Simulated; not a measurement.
Consider the ligand exchange at the Si–Cl bond: `O[Si]Cl` + tert-butanol → `CC(C)(C)O[Si]O` + HCl.

Gas-phase electronic energies from the program, PBE0-D4/def2-TZVP geometries. CCSD(T)/CBS is the MP2 limit (def2-TZVPP, def2-QZVPP) plus CCSD(T) − MP2 in def2-TZVPP, frozen cores. This one scheme is used for every species. DFT in def2-TZVPP. B3LYP here is the variant with VWN-RPA as its local correlation; programs differ in this. HSE06 is defined as in plane-wave codes. One conformer a species, not always the lowest.

```
             level  ΔE (kcal/mol)  difference from CCSD(T)/CBS
            PBE-D4            1.4                          1.9
         revPBE-D4            1.0                          1.5
           BLYP-D4           -0.5                          0.0
         r2SCAN-D4            0.4                          0.9
            B97M-V            0.3                          0.8
          B3LYP-D4           -0.5                          0.0
        r2SCANh-D4            0.4                          0.9
        r2SCAN0-D4            0.5                          1.0
          HSE06-D4            1.3                          1.8
          BHLYP-D4           -0.8                         -0.3
      CAM-B3LYP-D4           -1.4                         -0.9
           ωB97X-V           -0.3                          0.2
            B2PLYP            0.4                          0.9
          PBE-QIDH            0.6                          1.1
               PBE            2.9                          3.4
            revPBE            4.1                          4.6
              BLYP            2.3                          2.8
            r2SCAN            0.9                          1.4
              PBE0            2.6                          3.1
             B3LYP            1.8                          2.3
           r2SCANh            1.0                          1.5
           r2SCAN0            1.1                          1.6
             HSE06            2.7                          3.2
             BHLYP            1.1                          1.6
         CAM-B3LYP            0.1                          0.6
           LC-ωPBE            0.3                          0.8
       HF/def2-SVP            2.1                          2.6
      MP2/def2-SVP           -1.7                         -1.2
     CCSD/def2-SVP           -0.9                         -0.4
  CCSD(T)/def2-SVP           -1.4                         -0.9
     HF/def2-TZVPP            1.4                          1.9
SCS-MP2/def2-TZVPP           -1.2                         -0.7
   CCSD/def2-TZVPP           -1.1                         -0.6
CCSD(T)/def2-TZVPP           -1.4                         -0.9
     HF/def2-QZVPP            1.0                          1.5
    MP2/def2-QZVPP           -0.8                         -0.3
SCS-MP2/def2-QZVPP           -0.8                         -0.3
      HF/CBS(def2)            1.0                          1.5
     MP2/CBS(def2)           -0.4                          0.1
    CCSD/CBS(def2)           -0.2                          0.3
       CCSD(T)/CBS           -0.5                            0
```

Largest T1 diagnostic among the species: 0.014.

In def2-TZVPP, CCSD(T) changes the Hartree–Fock value by −2.8 kcal/mol (the triples alone add −0.3 kcal/mol) and MP2 changes it by −2.6 kcal/mol. From BLYP to BHLYP (50 % exact exchange), in def2-TZVPP and without D4, ΔE moves by −1.2 kcal/mol. Leaving LDA and LC-ωPBE aside and taking each functional with its dispersion term where it has one, the values spread over 2.8 kcal/mol, from CAM-B3LYP-D4 to PBE-D4. LDA lies −3.1 kcal/mol from PBE without D4.

CCSD(T)/CBS has its own doubt, a few kJ/mol and more with outer-core shells, so smaller differences from it don't rank the levels.

Wall times of runs on species here (2 to 17 atoms): HSE06-D4/def2-TZVPP single point, 1.2 s on 2 threads; BHLYP-D4/def2-TZVPP single point (4 runs), 0.25 to 13 s each on 2 to 4 threads, plus one NVIDIA H100 GPU for one of the runs; r2SCAN0-D4/def2-TZVPP single point (4 runs), 0.55 to 13 s each on 2 to 4 threads, plus one NVIDIA H100 GPU for one of the runs; CCSD(T)/def2-SVP single point (4 runs), 0.1 to 16 s each on 2 to 4 threads, plus one NVIDIA H100 GPU for one of the runs; CCSD(T)/def2-TZVPP single point (4 runs), 0.25 s to 17 min each on 2 to 4 threads, plus one NVIDIA H100 GPU for one of the runs; MP2/def2-QZVPP single point (2 runs), 19 to 50 s each on 2 to 4 threads, plus one NVIDIA H100 GPU for one of the runs. They ran on AMD EPYC 7R13 or Arm Neoverse V1 (where recorded). Some hosts and some GPUs were shared, so the times are rough. The program was a development build.
